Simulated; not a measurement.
Reactions of C2H3BF2O2, SMILES `CC(=O)OB(F)F`.

Program: an electronic-structure code. Geometries: PBE0-D4/def2-TZVP. ΔE: electronic, gas phase. CBS: MP2 limit from def2 TZ/QZ plus the TZ coupled-cluster correction, frozen cores. This one scheme is used for every species. Functionals use def2-TZVPP. For Se outer-core shells are correlated without core-valence functions, which leaves a few kJ/mol of doubt a bond. Scalar relativity is left out up to krypton. One conformer a species, not always the lowest.

| reaction | CCSD(T)/CBS(def2) (kcal/mol) |
| --- | --- |
| `CC(=O)OB(F)F` + `COCO` → `COCOC(C)=O` + `OB(F)F` | -9.6 |
| `CC(=O)OB(F)F` + `F[SiH2]C[SiH3]` → `FB(F)C[SiH3]` + `CC(=O)O[SiH2]F` | -5.1 |
| `CC(=O)OB(F)F` + H₂Se → `FB(F)[SeH]` + `CC(=O)O` | ? |
| `CC(=O)OB(F)F` + `N=C=O` → `O=C=NB(F)F` + `CC(=O)O` | -1.7 |
| `CC(=O)OB(F)F` + `N[SiH3]` → `FB(F)N[SiH3]` + `CC(=O)O` | -6.5 |
| `CC(=O)OB(F)F` + `O[SiH3]` → `FB(F)O[SiH3]` + `CC(=O)O` | ? |
| `CC(=O)OB(F)F` + `CCO` → `CCOB(F)F` + `CC(=O)O` | -11.2 |
| `CC(=O)OB(F)F` + `F[C@@H]1C=C[C@H]1F` → `CC(=O)OBF` + `FC1C=CC1(F)F` | 43.4 |

Fill in the missing values. (Estimate.)

The calculation gave: `CC(=O)OB(F)F` + H₂Se → `FB(F)[SeH]` + `CC(=O)O`: +8.1 kcal/mol; `CC(=O)OB(F)F` + `O[SiH3]` → `FB(F)O[SiH3]` + `CC(=O)O`: -10.5 kcal/mol.

Largest T1 diagnostic: 0.018, for `N=C=O`.

Wall-clock times of runs on species here: PBE0-D4/def2-TZVP vibrational analysis (17 runs), 4.5 s to 4.9 min each. They ran on 2 to 4 threads of various AMD EPYC, Arm Neoverse and Intel Xeon processors (where recorded). Some shared hosts; development build.
